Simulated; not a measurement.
The gradient vanishes at this geometry of [SiHCl]+ (point group Cs).

```xyz
3

Si     0.1587    -0.0412     0.5772
H      1.3473    -0.3494    -0.2451
Cl    -1.5060     0.3905    -0.3321
```
Charge +1, spin multiplicity 2.

**Question.** Minimum or saddle, according to Hartree-Fock/def2-TZVP, unrestricted as run?

**Answer.** Minimum. Modes (cm⁻¹): 682, 742, 2243. At this point <S²> = 0.76.
